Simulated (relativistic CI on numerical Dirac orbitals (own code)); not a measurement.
Radial Dirac CI calculation of Lv92+.

Command:

```sh
python run_levels.py task.json out
```

Input:

```
atom Lv  Z=116  charge=92  electrons=24
nucleus A=293  rms_radius_fm=6.1226
hamiltonian dirac-coulomb  breit=on  qed=on  c_scale=1
orbitals kli  potential=per-configuration
slater_scale 1
correlation none
mixing on
grid step=0.0125 r_max=2
scf mixing=0.4 start=green max_iterations=20 tolerance=2e-08 node_fill=0.05
configurations
  [Ar] 3d6
  [Ne] 3s2 3p5 3d7
  [Ne] 3s2 3p4 3d8
end
```

Output:

```
SCF 1: [Ar] 3d6
 iter      energy (Ha)   residual   last orbital (Ha)
    1    -41303.259875   8.52e+00   -692.91877
    2    -41419.802983   5.01e+00   -621.06443
    3    -41479.695682   1.50e-01   -526.66446
    4    -41479.782850   5.11e-02   -527.73891
    5    -41479.792832   1.75e-04   -526.95959
    6    -41479.792812   2.71e-05   -526.96027
    7    -41479.792809   1.72e-06   -526.95992
    8    -41479.792809   2.19e-08   -526.95996
    9    -41479.792809   1.05e-08   -526.95996
SCF 2: [Ne] 3s2 3p5 3d7
 iter      energy (Ha)   residual   last orbital (Ha)
    1    -41222.338110   8.52e+00   -692.91877
    2    -41339.883614   5.01e+00   -620.78858
    3    -41400.247078   1.51e-01   -526.13457
    4    -41400.339717   5.23e-02   -527.22757
    5    -41400.350057   1.93e-04   -526.42358
    6    -41400.350033   3.34e-05   -526.42352
    7    -41400.350028   2.15e-06   -526.42307
    8    -41400.350028   2.64e-08   -526.42311
    9    -41400.350028   1.64e-08   -526.42311
SCF 3: [Ne] 3s2 3p4 3d8
 iter      energy (Ha)   residual   last orbital (Ha)
    1    -41140.802079   8.52e+00   -692.91877
    2    -41259.410706   5.01e+00   -620.51315
    3    -41320.272877   1.51e-01   -525.60654
    4    -41320.371483   5.40e-02   -526.71956
    5    -41320.382445   2.04e-04   -525.89069
    6    -41320.382415   4.33e-05   -525.88978
    7    -41320.382409   2.68e-06   -525.88908
    8    -41320.382409   3.06e-08   -525.88913
    9    -41320.382409   1.86e-08   -525.88913
orbital energies (Ha): 2s -1908.0566  2p1/2 -1876.4284  2p3/2 -1383.5910  3s -714.7433  3p1/2 -699.8302  3p3/2 -571.1272  3d3/2 -548.8958  3d5/2 -526.9600
configuration averages (Ha): Dirac-Coulomb, Breit, QED
  3p6 3d6                     -41479.792809   79.893915   63.251473
  3p5 3d7                     -41400.350028   79.121409   62.988230
  3p4 3d8                     -41320.382409   78.376021   62.725192
levels: no., configuration, term, J, E (cm-1), weight
   1 3p6 3d6                3F   4                0.0  0.43
   2 3p6 3d6                3P   2           140496.0  0.34
   3 3p6 3d6                3P   0           460311.1  0.60
   4 3p6 3d6                5D   4          4567008.6  0.47
   5 3p6 3d6                5D   3          4583464.1  0.50
   6 3p6 3d6                3H   6          4633691.8  0.61
   7 3p6 3d6                3G   5          4655117.2  0.63
   8 3p6 3d6                5D   1          4668449.6  0.37
   9 3p6 3d6                3F   2          4798002.0  0.46
  10 3p6 3d6                3D   3          4811380.9  0.35
  11 3p6 3d6                3P   0          4934659.7  0.48
  12 3p6 3d6                1G   4          5020009.8  0.52
  13 3p6 3d6                3F   3          5055883.1  0.60
  14 3p6 3d6                3P   1          5072125.9  0.78
lowest total energy -41371.279412 Ha
end: converged
```

Against the reference input this run has: iteration limit 20. The reference run ends at -41371.279412 Ha with Breit and QED terms. The change (iteration limit 20) leaves the energy and the levels as they were.
